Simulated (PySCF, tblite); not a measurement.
The geometries are computed with GFN2-xTB (gas phase). One conformer each, none proved a minimum here. Atom numbers follow the mapped SMILES. Open shells are treated by occupation alone.

Problem. Order the C–C distances, shortest first.
A. C1–C2 in `[CH2:1][CH:2]1[CH2:3][S:4][CH2:5]1` (doublet state) with H–C1–C2–C3 -51° and 130°, C1–C2–C3–S4 136°, C2–C3–S4–C5 -13°, C3–S4–C5–C2 13°, C1–C2–C5–S4 -136°
B. C1–C2 in `[CH3:1][CH2:2][P:3]([CH3:4])[NH2:5]` with C1–C2–P3–C4 77°, C2–P3–N5–H 74° and -168°
C. C2–C3 in `[N:1]#[C:2][C:3]1=[N:4][SiH2:5][CH2:6]1`
D. C1–C2 in `[CH3:1][c:2]1[n:3][n:4][s:5][c:6]1[C:7]([F:8])([F:9])[F:10]`

Solution. C (1.413 Å), A (1.457 Å), D (1.483 Å), B (1.521 Å).

- 1.413 Å: drawn single, nitrile carbon to C=N carbon
- 1.457 Å: drawn single, ends: carbon bonded to C and 2 H; carbon bonded to 3 C and H
- 1.483 Å: drawn single, benzylic-type carbon to substituted aromatic carbon
- 1.521 Å: drawn single, methyl carbon to sp3 carbon bound to phosphorus

Problem. Order these C–C–C angles, narrowest first.
A. C3–C2–C5 in `[CH2:1][CH:2]1[CH2:3][S:4][CH2:5]1` (doublet state) with H–C1–C2–C3 -51° and 130°, C1–C2–C3–S4 136°, C2–C3–S4–C5 -13°, C3–S4–C5–C2 13°, C1–C2–C5–S4 -136°
B. C2–C6–C7 in `[CH3:1][c:2]1[n:3][n:4][s:5][c:6]1[C:7]([F:8])([F:9])[F:10]`
C. C7–C6–C8 in `[CH3:1][C:2]1=[CH:3][CH2:4][P@@H+:5]([CH:6]([CH3:7])[CH3:8])[CH2:9]1` (charge +1) with C4–P5–C6–C7 -61°, C2–C3–C4–P5 10°, C3–C4–P5–C6 -138°, C4–P5–C9–C2 14°, C1–C2–C9–P5 171°
D. C1–C2–C4 in `[CH2:1]=[C:2]([F:3])[C:4]([F:5])([F:6])[F:7]`
E. C5–C4–C10 in `[O:1]=[CH:2][O:3][C@@H:4]1[CH2:5][C:6](=[O:7])[CH2:8][CH2:9][C:10]1=[O:11]` with O1–C2–O3–C4 5°, C2–O3–C4–C5 -160°, O3–C4–C5–C6 -173°, C4–C5–C6–O7 -131°, C5–C6–C8–C9 -51°, C6–C8–C9–C10 53°

Solution. A (93.8°), E (110.8°), C (112.5°), D (125.4°), B (127.5°).
